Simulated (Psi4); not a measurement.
arsenic atom (As), quartet.

Here is a job for Psi4.
```
memory 2 GB

molecule mol {
0 4
As    0.000000    0.000000    0.000000
}

set {
  basis cc-pvtz
  reference uks
}

energy('blyp')
print_variables()
```

Task: What does this run give for the <S^2>, number of basis functions?

Result: 
* **<S^2>**: 3.750
* **number of basis functions**: 43

The <S^2> belongs to the state on which the SCF converged; the number of basis functions is set by the element and the basis set alone.
